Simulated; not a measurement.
Values are calculated unless marked as measured or tabulated.
Species: Ga2+. Configuration: [Ar] 3d10 4s1. Level of theory: non-relativistic Kohn-Sham, exchange-only B88, spin-polarised, spherical densities, point nucleus; open shells are filled with parallel spins first (a radial shooting solver on a logarithmic mesh with Libxc functionals).

Unscreened Slater integrals over Kohn-Sham orbitals (cm^-1). They are taken over the spin-up orbitals.

\begin{tabular}{lr}
integral & value \\ \hline
F0(4s,4s) & 93565 \\
F0(4s,3d) & 118280 \\
G2(4s,3d) & 12539 \\
F0(4s,3p) & 120140 \\
G1(4s,3p) & 7307.7 \\
F0(4s,3s) & 120440 \\
G0(4s,3s) & 5335.1 \\
F0(3d,3d) & 255100 \\
F2(3d,3d) & 117270 \\
F4(3d,3d) & 72814 \\
F0(3d,3p) & 270540 \\
F2(3d,3p) & 127170 \\
G1(3d,3p) & 156400 \\
G3(3d,3p) & 95065 \\
F0(3d,3s) & 274130 \\
G2(3d,3s) & 117970 \\
F0(3p,3p) & 290000 \\
F2(3p,3p) & 144720 \\
F0(3p,3s) & 293920 \\
G1(3p,3s) & 194160 \\
F0(3s,3s) & 298260 \\
\end{tabular}

The calculation behind this needed 0.18 s of wall time on one thread (processor not recorded).
